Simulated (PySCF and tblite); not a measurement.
Values are calculated unless marked as measured or tabulated.
System: C5H8S2, numbered as in [CH3:1][C:2](=[S:3])/[CH:4]=[C:5](/[CH3:6])[SH:7].

Motion: rotation about the C2–C4 bond (torsion C1–C2–C4–C5 from 0° to 180°, rising). GFN2-xTB gives an electronic barrier of 7.4 kcal/mol and a reaction energy of -2.1 kcal/mol.

**Question.** What does PBE0/pcSseg-1 + D3(BJ) give on GFN2-xTB geometries?

**Answer.** A barrier of 6.6 kcal/mol, 0.9 below the tight-binding barrier (from unrounded values), a reaction energy of -1.1 kcal/mol and, with GFN2-xTB thermal terms, ΔG‡(298 K) = 5.5 kcal/mol and k = 1.1×10⁹ s⁻¹ (2 equivalent paths).

Programs: tblite and PySCF.

Cost: the calculation behind this (15 atoms in its input) took 82 s of wall time on one thread of AMD EPYC 7B13, with a peak memory of 0.81 GiB. The host was shared with other jobs, which can slow a run.
